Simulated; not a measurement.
The gradient vanishes at this geometry of C2H7FSi2.

```xyz
12

Si    -2.0992    -0.1842     0.1331
F      0.4419     1.1981     1.6050
C      2.6959     0.3643     0.0089
Si     1.0292     0.3786     0.3408
C     -0.3624    -0.4555    -0.5739
H     -2.4400     1.2694     0.1257
H     -2.1775    -0.7075     1.5292
H     -3.0880    -0.9182    -0.7159
H      3.0746    -0.1937    -0.8479
H      3.4293     0.8929     0.6164
H     -0.1567    -1.5379    -0.6025
H     -0.3468    -0.1061    -1.6191
```
Charge 0, spin multiplicity 1.

Task: A frequency calculation with PBE/def2-TZVP, restricted follows. What does it show?

Result: First-order saddle, 49i cm⁻¹. Modes (cm⁻¹): 49i, 106, 138, 193, 216, 301, 455, 523, 530, 604, 644, 700, 726, 733, 853, 906, 913, 921, 970, 1002, 1046, 1317, 1348, 2165, 2180, 2187, 2982, 3030, 3094, 3190. The lowest imaginary mode moves mainly H11, H12, H6, H7, H10. Stepping along it and relaxing lowers the energy by 1.23 kcal/mol: the bonds are kept (that point against this one: another conformation, C–Si–C–Si torsions 102° against 180°), and the point group is then C1 (minimum). Another start of this set ends 35.5 kcal/mol lower than the final point (the four-membered ring 1-fluoro-1,3-disilacyclobutane: bonds 4 C–H, 4 C–Si, 1 F–Si, 3 H–Si, with a short Si···Si contact across the ring; Cs).
